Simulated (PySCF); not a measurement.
C5H15OSi2, charge +1, singlet, geometry from GFN2-xTB (a state made from the parent by changing its charge), with bond 13-3 at 1.6 times its length. Base run: PySCF with CAMB3LYP/STO-3G.

Geometry (Å):
```xyz
23

C      2.4596     1.9250     0.0271
Si     1.7523     0.1892     0.1492
C      2.7716    -1.3636     0.4282
O      0.2126     0.0294     0.0141
Si    -1.5329    -0.1663    -0.1325
C     -1.8789     0.6163    -1.8227
C     -1.7512    -2.0462    -0.0430
C     -2.1637     0.8033     1.3676
H      1.7782     2.5961    -0.4962
H      3.4132     1.9351    -0.4984
H      2.6391     2.3479     1.0149
H      3.3775    -1.6016    -0.4451
H      1.7552    -2.7422     0.7588
H      3.4602    -1.2453     1.2636
H     -1.3231     0.1255    -2.6175
H     -1.6205     1.6719    -1.8429
H     -2.9326     0.5389    -2.0721
H     -1.3986    -2.4512     0.9023
H     -2.7988    -2.3158    -0.1358
H     -1.2169    -2.5551    -0.8414
H     -3.2472     0.7649     1.4206
H     -1.7813     0.3984     2.3011
H     -1.8801     1.8516     1.3225
```
Charge +1, spin multiplicity 1.
All else is at PySCF's defaults.
Base energy -843.28430 Eh.

The base run was repeated with changes; each row names its change, and settings that it needs were set with it.

```
change                                                                            ΔE vs base (mEh)  SCF cycles        outcome
--------------------------------------------------------------------------------  ----------------  ----------  -------------
base                                                                                         0.000          11      converged
init_guess = sap                                                                             0.000          11      converged
level_shift = 0.1 (with mf.max_cycle = 100)                                                  0.000          11      converged
level_shift = 0.3 (with mf.max_cycle = 100)                                                  0.000          13      converged
conv_tol_grad = 1e-7                                                                         0.000          14      converged
damp = 0.5; diis_start_cycle = 5                                                             0.000          11      converged
conv_tol = 1e-11                                                                             0.000          12      converged
diis = off; damp = 0.6 (with mf.diis_start_cycle = 200; with mf.max_cycle = 150)             0.000          24      converged
conv_tol = 1e-12                                                                             0.000          14      converged
diis = off; damp = 0.3 (with mf.diis_start_cycle = 200; with mf.max_cycle = 150)             0.000          30      converged
init_guess = 1e                                                                                  -          50  not converged
```
